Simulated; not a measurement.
One start relaxed at several levels (unnamed code in def2-TZVP; PBE unrestricted, r2SCAN unrestricted, B3LYP (VWN5) unrestricted, PBE0 unrestricted): silole, multiplicity 1.

```xyz
11

C     -1.0180     0.7630    -0.3804
C      0.2185     1.2855    -0.2553
Si     1.4182    -0.0742     0.3064
C     -0.0804    -1.2542     0.2711
C     -1.2124    -0.6293    -0.0623
H     -1.9090     1.3599    -0.6643
H      0.4445     2.3001    -0.4468
H      2.0024     0.0988     1.5843
H      2.4098    -0.4627    -0.7638
H     -0.0706    -2.3235     0.5076
H     -2.2028    -1.0633    -0.0965
```
Charge 0, spin multiplicity 1.

Bonds are judged by distance (1.2 times the sum of covalent radii, 1.32 for bridging hydrogen, 1.5 where pieces are held stiffly; atoms across a flat four-ring of two O, N, S or halogen bridges, and doubly bridged s-block atoms, are not joined).

```csv
level,first stationary point,lowering from it (kcal/mol),final structure,point group,C–C bonds (Å),C–Si bonds (Å),C–H bonds (Å),lowest mode (cm⁻¹),"rough cost (core-s, shared machine)"
PBE,minimum,0.0,same bonds,C2v,1.354 to 1.481,1.873,1.089 to 1.095,234,500
r2SCAN,minimum,0.0,same bonds,C2v,1.347 to 1.477,1.864,1.082 to 1.088,238,800
B3LYP (VWN5),minimum,0.0,same bonds,C2v,1.344 to 1.483,1.871,1.081 to 1.086,250,900
PBE0,minimum,0.0,same bonds,C2v,[?],[?],[?],[?],900
```

**Question.** Estimate the withheld PBE0 entries.

**Answer.** 
- PBE0, C–C bonds (Å): 1.342 to 1.477
- PBE0, C–Si bonds (Å): 1.863
- PBE0, C–H bonds (Å): 1.082 to 1.087
- PBE0, lowest mode (cm⁻¹): 242

No other multiplicity that converged ends lower. At the end point <S²> = 0.00.
